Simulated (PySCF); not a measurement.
Radial density of Fr⁴³⁺ (francium, charge +43)

M06-L, [Kr] 4d8, high-spin 3F determinant. All numbers are calculated (PySCF 2.14, the spin-free X2C one-electron Hamiltonian (Gaussian nucleus), in an uncontracted even-tempered set (18 s from 5 bohr⁻², ratio 2.5; 14 p from 6.4 bohr⁻², ratio 2.5; 9 d from 6.4 bohr⁻², ratio 2.5; 4 f from 31 bohr⁻², ratio 2.7; 3 g from 46 bohr⁻², ratio 2.7)).

```csv
r (bohr),4πr²ρ (e/bohr),4πr²(ρα − ρβ)
0.0152,112.3,0.0091
0.0256,122.1,0.0926
0.0431,168.0,0.6815
0.0724,133.9,2.5461
0.122,154.6,2.1416
0.205,73.45,1.0132
0.345,67.11,7.7327
0.580,6.686,0.8821
0.975,0.01879,0.0031
```

Densities and radii are taken from the X2C orbitals without a picture-change correction, which distorts them close to the nucleus.

Spin-orbit coupling is strong in this species (close to jj coupling), so the high-spin LS determinant is a model state, not a physical level.

Time and hardware: the PySCF run behind this took 4.3 s of wall time on 2 threads of Arm Neoverse V2. The host was shared with other jobs. Work shared with other runs, such as the integrals, isn't counted.
